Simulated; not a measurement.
System: CH4BO3 (charge 0, doublet). It need not be the lowest isomer of its formula. 
Structure (B3LYP-D3(BJ)/def2-TZVP minimum search):
SMILES: [CH2]OB(O)O
```xyz
9

C      1.7650    -0.5270    -0.6187
O      0.4774    -0.8279    -0.3128
B     -0.4325     0.0936     0.1369
O     -0.0279     1.3930     0.3167
O     -1.6900    -0.3949     0.3692
H      2.3819    -1.3713    -0.8771
H      2.1454     0.4587    -0.4001
H     -0.6951     2.0052     0.6341
H     -2.3350     0.2409     0.6861
```
Charge 0, spin multiplicity 2.

Dipole moments at this geometry, in debye (magnitudes).

```csv
level,program,dipole (D)
SVWN5/def2-TZVPD,unnamed code,3.05
PBE/def2-TZVPD,unnamed code,2.95
revPBE/def2-TZVPD,unnamed code,2.92
r2SCAN/def2-TZVPD,unnamed code,2.97
B97M-V/def2-TZVPD,unnamed code,2.96
B3LYP/def2-TZVPD,unnamed code,3.00
r2SCANh/def2-TZVPD,unnamed code,2.98
r2SCAN0/def2-TZVPD,unnamed code,3.01
CAM-B3LYP/def2-TZVPD,unnamed code,3.05
CCSD(T)/aug-cc-pVDZ,unnamed code,2.99
```
